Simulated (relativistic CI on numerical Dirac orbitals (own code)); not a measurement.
## Electric-dipole transitions in Cf⁴⁴⁺

Computed by Dirac-Coulomb-Breit CI, separate exchange-only KLI orbitals for each configuration, QED by a radiative potential, unscaled Slater integrals (own radial code, finite nucleus).

Configurations in the expansion (outside the closed core [Ar] 3d10 4p6): 4s2.4d10.4f8, 4s2.4d9.4f9, 4s2.4d8.4f10, 4s2.4d10.4f7.5s, 4s2.4d10.4f6.5s2, 4s.4d10.4f9, 4s2.4d10.4f7.6s, 4d10.4f10, 4s2.4d10.4f7.7s, 4s.4d10.4f7.5s2. Levels of other configurations are missing.

```
λ vac (nm)                    Lower                        Upper   A (s⁻¹)        gf  Branching (%)
    3.1146    4s2.4d10.4f8 5G_6 [1]      4s2.4d9.4f9 3G°_5 [394]  1.71e+10  2.73e-02            4.3
    3.1192    4s2.4d10.4f8 5G_6 [1]      4s2.4d9.4f9 5H°_7 [387]  4.71e+10  1.03e-01           17.8
    3.1280    4s2.4d10.4f8 3F_4 [2]      4s2.4d9.4f9 3G°_5 [394]  3.30e+11  5.32e-01           83.9
    3.1604    4s2.4d10.4f8 5G_6 [1]  4s2.4d10.4f7.5s 3K°_7 [353]  3.27e+11  7.34e-01           96.4
    3.1619    4s2.4d10.4f8 5G_6 [1]      4s2.4d9.4f9 5H°_7 [352]  8.75e+11  1.97e+00           97.3
    3.1772    4s2.4d10.4f8 5G_6 [1]      4s2.4d9.4f9 7G°_7 [344]  3.34e+10  7.58e-02           26.2
    3.2421    4s2.4d10.4f8 7F_6 [6]      4s2.4d9.4f9 5H°_7 [387]  1.35e+11  3.19e-01           51.1
    3.2423    4s2.4d10.4f8 7F_5 [5]      4s2.4d9.4f9 5G°_6 [380]  3.48e+10  7.14e-02           42.3
    3.2503    4s2.4d10.4f8 3F_4 [2]      4s2.4d9.4f9 3G°_5 [315]  1.16e+11  2.01e-01           92.5
    3.2559    4s2.4d10.4f8 7F_5 [5]      4s2.4d9.4f9 7F°_6 [368]  1.60e+11  3.31e-01           67.9
    3.2567    4s2.4d10.4f8 5G_6 [1]      4s2.4d9.4f9 5H°_7 [312]  4.60e+11  1.10e+00           98.0
    3.2608    4s2.4d10.4f8 7F_6 [6]  4s2.4d10.4f7.5s 5H°_7 [375]  2.94e+10  7.02e-02           78.8
    3.2619    4s2.4d10.4f8 7F_6 [6]      4s2.4d9.4f9 3I°_7 [373]  1.20e+11  2.87e-01           86.2
    3.2642    4s2.4d10.4f8 7F_5 [5]      4s2.4d9.4f9 5H°_6 [360]  2.33e+11  4.84e-01           86.7
    3.2666    4s2.4d10.4f8 7F_6 [6]      4s2.4d9.4f9 5I°_7 [369]  1.26e+11  3.02e-01           73.9
    3.2798   4s2.4d10.4f8 3I_7 [11]      4s2.4d9.4f9 3K°_8 [395]  1.81e+11  4.95e-01           68.1
    3.2865   4s2.4d10.4f8 3I_7 [11]      4s2.4d9.4f9 5I°_8 [389]  1.88e+11  5.18e-01           85.0
    3.2882    4s2.4d10.4f8 7F_6 [6]      4s2.4d9.4f9 5H°_7 [352]  1.88e+10  4.58e-02            2.1
    3.2894    4s2.4d10.4f8 5D_4 [9]      4s2.4d9.4f9 5H°_5 [377]  3.03e+10  5.41e-02           45.2
    3.2913    4s2.4d10.4f8 3P_2 [3]      4s2.4d9.4f9 3P°_2 [318]  6.76e+10  5.49e-02           82.5
    3.2977   4s2.4d10.4f8 3K_8 [12]      4s2.4d9.4f9 3K°_8 [395]  3.57e+10  9.90e-02           13.5
    3.3006    4s2.4d10.4f8 5D_1 [8]      4s2.4d9.4f9 5F°_2 [364]  6.24e+10  5.10e-02           66.9
    3.3009   4s2.4d10.4f8 3G_5 [13]      4s2.4d9.4f9 3H°_6 [393]  4.64e+10  9.84e-02           42.1
    3.3010   4s2.4d10.4f8 3I_7 [11]      4s2.4d9.4f9 3K°_8 [379]  1.18e+11  3.29e-01           77.1
    3.3047    4s2.4d10.4f8 7F_6 [6]      4s2.4d9.4f9 7G°_7 [344]  7.15e+10  1.76e-01           56.2
    3.3106   4s2.4d10.4f8 3K_8 [12]      4s2.4d9.4f9 3L°_9 [385]  1.32e+11  4.13e-01           68.0
    3.3118    4s2.4d10.4f8 5G_6 [1]      4s2.4d9.4f9 5H°_7 [302]  2.33e+10  5.75e-02           72.8
    3.3186  4s2.4d10.4f8 3M_10 [10]     4s2.4d9.4f9 5M°_11 [361]  1.44e+11  5.46e-01           90.8
    3.3379    4s2.4d10.4f8 3P_2 [3]      4s2.4d9.4f9 3D°_3 [309]  1.05e+11  1.22e-01           77.9
    3.3409    4s2.4d10.4f8 5D_4 [9]      4s2.4d9.4f9 5F°_5 [339]  3.86e+10  7.10e-02           61.9
```

Terms are leading LS components. Brackets give the number of a level in order of energy, since labels repeat. The list gives strong lines, with weight on those to low levels, without lines whose two gauges differ by over a factor of 2.5, among the lowest 400 of 9810 levels, so that lines to higher ones, which can be the strongest, are missing. Levels whose partners in the same complex of configurations lie outside the list can be far off, and so can their lines. Rates are taken at the computed energies, electric ones in the length gauge.

At this charge energies of transitions that change n are usually good to better than 1 %, and those within a shell (Δn = 0) to a few per cent.

LS names give the leading component of a level, which can be under half, so a name can repeat, a term be missing and a line seem to break the LS rules.

Run time: the run behind this took 19 s of wall time on one thread (processor not recorded).
